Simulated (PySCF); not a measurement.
Compound: cis-Mo(C2H4)2(CO)4, C8H8MoO4 (singlet state).
Cartesian coordinates in Å at the PBE0-D3(BJ)/def2-SVP level; atoms count from 1:
```xyz
21
C8H8MoO4 angstrom
Mo    -0.4381    0.0014   -0.4253
C     -0.2765   -0.6637    1.8874
C     -0.5218    0.6925    1.8966
H     -1.0860   -1.3741    2.0707
H      0.7377   -1.0459    2.0333
H      0.2928    1.4041    2.0506
H     -1.5278    1.0798    2.0758
C     -0.4216    0.0194   -2.4080
O     -0.4229    0.0292   -3.5581
C      1.8764    0.6609   -0.2613
C      1.8824   -0.6940   -0.5136
H      2.0597    1.3748   -1.0676
H      2.0244    1.0389    0.7541
H      2.0382   -1.4106    0.2963
H      2.0591   -1.0738   -1.5228
C     -2.4209   -0.0113   -0.4090
O     -3.5710   -0.0190   -0.4101
C     -0.5699    2.0328   -0.5390
O     -0.6815    3.1672   -0.6408
C     -0.5566   -2.0296   -0.5621
O     -0.6627   -3.1632   -0.6768
```

The closed-shell ground state was solved at several levels (PySCF, density fitting, gas phase). Atoms past krypton carry effective core potentials; spin–orbit coupling is left out.

```json
{"level": "B3LYP/def2-SVPD", "basis functions": "350", "HOMO (eV)": "-6.06", "LUMO (eV)": "-1.70", "gap (eV)": "4.36", "dipole (D)": "3.98"}
{"level": "B3LYP/pcSseg-1 (def2-TZVP on Mo)", "basis functions": "284", "HOMO (eV)": "-6.03", "LUMO (eV)": "-1.64", "gap (eV)": "4.39", "dipole (D)": "3.88"}
```

What might PBE0/pcSseg-1 (def2-TZVP on Mo) (284 basis functions) give for the same quantities?

HOMO -6.23 eV, LUMO -1.45 eV, gap 4.78 eV, dipole 3.90 D.

Over all these levels, which gives the widest orbital gap and which the narrowest?

PBE0/pcSseg-1 (def2-TZVP on Mo) (global hybrid, 25 % exact exchange) has the widest, 4.78 eV, and B3LYP/def2-SVPD (global hybrid, 20 % exact exchange) the narrowest, 4.36 eV. Functional and basis both differ between the two, so the spread mixes both effects.

How far do the dipole and the HOMO energy spread over the levels?

The dipole runs from 3.88 to 3.98 D (mean 3.92 D) and the HOMO from -6.23 to -6.03 eV.

Wall-clock times with 21 atoms in the input: B3LYP/pcSseg-1 Mo:def2-TZVP NMR shielding, 30 s; PBE0/pcSseg-1 Mo:def2-TZVP NMR shielding, 44 s; TDDFT B3LYP/def2-SVPD, 65 s. They ran on 2 threads of AMD EPYC 9R45. This isn't a like-for-like benchmark. The hosts were shared with other jobs, which can slow a run.
